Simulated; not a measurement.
Values are calculated unless marked as measured or tabulated.
Species: a nucleus of charge 86.8 with 87 electrons. Configuration: [Rn] 7s1.

Level of theory: scalar-relativistic Kohn-Sham, PBEsol, spin-polarised, spherical densities, finite nucleus; open shells are filled with parallel spins first (spin-orbit coupling, left out, can overturn this in heavy ions); Fermi nuclear charge, rms radius 5.6951 fm (a radial shooting solver on a logarithmic mesh with Libxc functionals).

Energy parts (hartree):
part                       energy
total                 -24100.9879
kinetic                27698.3820
electron-nucleus      -60511.5160
Hartree                 9132.1273
exchange-correlation    -419.9813

Orbitals (lengths in bohr, moments of r in powers of bohr; <r^-3> diverges for s and p1/2):
| orbital | occ. | eigenvalue (hartree) | <r^2> | <r^-3> |
|---|---|---|---|---|
| 1s up | 1 | -3701.345 | 0.0003077 | - |
| 1s down | 1 | -3701.345 | 0.0003077 | - |
| 2s up | 1 | -676.5625 | 0.004632 | - |
| 2s down | 1 | -676.5625 | 0.004632 | - |
| 2p up | 3 | -572.6290 | 0.004029 | 37220 |
| 2p down | 3 | -572.6290 | 0.004029 | 37220 |
| 3s up | 1 | -166.6745 | 0.02970 | - |
| 3s down | 1 | -166.6744 | 0.02970 | - |
| 3p up | 3 | -137.3479 | 0.03122 | 8824 |
| 3p down | 3 | -137.3479 | 0.03122 | 8824 |
| 3d up | 5 | -109.5230 | 0.02591 | 1030 |
| 3d down | 5 | -109.5230 | 0.02591 | 1030 |
| 4s up | 1 | -40.16604 | 0.1395 | - |
| 4s down | 1 | -40.16597 | 0.1395 | - |
| 4p up | 3 | -30.56100 | 0.1610 | 2244 |
| 4p down | 3 | -30.56092 | 0.1610 | 2244 |
| 4d up | 5 | -20.10275 | 0.1778 | 235.2 |
| 4d down | 5 | -20.10265 | 0.1778 | 235.2 |
| 4f up | 7 | -8.73779 | 0.1883 | 50.47 |
| 4f down | 7 | -8.73769 | 0.1883 | 50.47 |
| 5s up | 1 | -7.95821 | 0.6351 | - |
| 5s down | 1 | -7.95805 | 0.6351 | - |
| 5p up | 3 | -5.12375 | 0.8158 | 478.1 |
| 5p down | 3 | -5.12352 | 0.8158 | 478.1 |
| 5d up | 5 | -1.99992 | 1.242 | 37.57 |
| 5d down | 5 | -1.99952 | 1.242 | 37.57 |
| 6s up | 1 | -0.96548 | 3.565 | - |
| 6s down | 1 | -0.96470 | 3.555 | - |
| 6p up | 3 | -0.38530 | 6.070 | 57.52 |
| 6p down | 3 | -0.38220 | 5.969 | 58.28 |
| 7s up | 1 | -0.05420 | 38.87 | - |

The highest occupied level is 7s up at -1.475 eV. The electron density at the nucleus is 4.377e+06 e/bohr^3 (large components only). The density falls to 0.001 e/bohr^3 at r = 4.90 bohr. Summed over all electrons, <r^2> = 106.9 bohr^2, which gives a Langevin (diamagnetic) susceptibility term of -84.7 x 10^-6 cm^3/mol.

Run time: the run behind this needed 0.33 s of wall time on one thread (processor not recorded).
